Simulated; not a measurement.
`CO[SiH]1[CH2][Al]1[F]` → `[F][Al]1[CH2][SiH2]1` + `C=O` at 400 K and 1 bar (β-hydride elimination).

Program: an electronic-structure code. Geometries: PBE0-D4/def2-TZVP. ΔE: electronic, gas phase. CCSD(T)/CBS adds triple-zeta CCSD(T) − MP2 to the extrapolated MP2 energy (def2 sets, frozen cores). This one scheme is used for every species. Each species was taken in one conformer, which may not be the lowest.

| species | CCSD(T)/CBS energy (Eh) | H − E (kJ/mol) | S (J/(mol·K)) |
| --- | --- | --- | --- |
| `CO[SiH]1[CH2][Al]1[F]` | -785.83681 | 248.2 | 437.1 |
| `[F][Al]1[CH2][SiH2]1` | -671.36747 | 144.3 | 353.6 |
| `C=O` | -114.39408 | 83.9 | 229.4 |

H − E and S are ideal-gas, rigid-rotor, harmonic terms from PBE0-D4/def2-TZVP, for one conformer and one mirror image of each species. 1 Eh = 2625.50 kJ/mol, R = 8.31446 J/(mol·K).

Question: By hand: ΔE, ΔH, ΔS and ΔG.

Answer: ΔE = (-671.36747) + (-114.39408) − (-785.83681) = 0.07526 Eh = 197.6 kJ/mol. Δ(H − E) = 144.3 + 83.9 − 248.2 = -20.0, so ΔH = 177.6 kJ/mol. ΔS = 353.6 + 229.4 − 437.1 = 145.9 J/(mol·K). ΔG = 177.6 − 400 × (145.9)/1000 = 119.2 kJ/mol.

Question: By hand: the equilibrium constant, and the temperature at which ΔG would vanish if ΔH and ΔS stayed fixed.

Answer: log₁₀ K = −ΔG/(RT ln 10) = -15.6. ΔG = 0 at ΔH/ΔS = 1217 K.

The number of gas molecules changes by +1, which sets the sign of ΔS. A doubt of 5 kJ/mol in ΔE shifts log₁₀ K by 0.7 here. Other conformers and mirror images would add mixing entropy, several J/(mol·K) or more a flexible species. Modes under 60 cm⁻¹, often nearly free rotors, make the harmonic entropy too high. These are equilibria of isolated gas molecules and say nothing of rates. Largest T1 diagnostic: 0.015 (customary marks: 0.02 for closed shells, 0.045 for open ones).

Wall times of runs on species here (4 to 12 atoms): PBE0-D4/def2-TZVP relaxation (3 runs), 4.1 to 53 s each; PBE0-D4/def2-TZVP vibrational analysis (3 runs), 4 s to 4.7 min each. They ran on 2 to 4 threads of Arm Neoverse V1 or Intel Xeon 6975P-C (where recorded). Some hosts were shared with other jobs. The program was a development build.
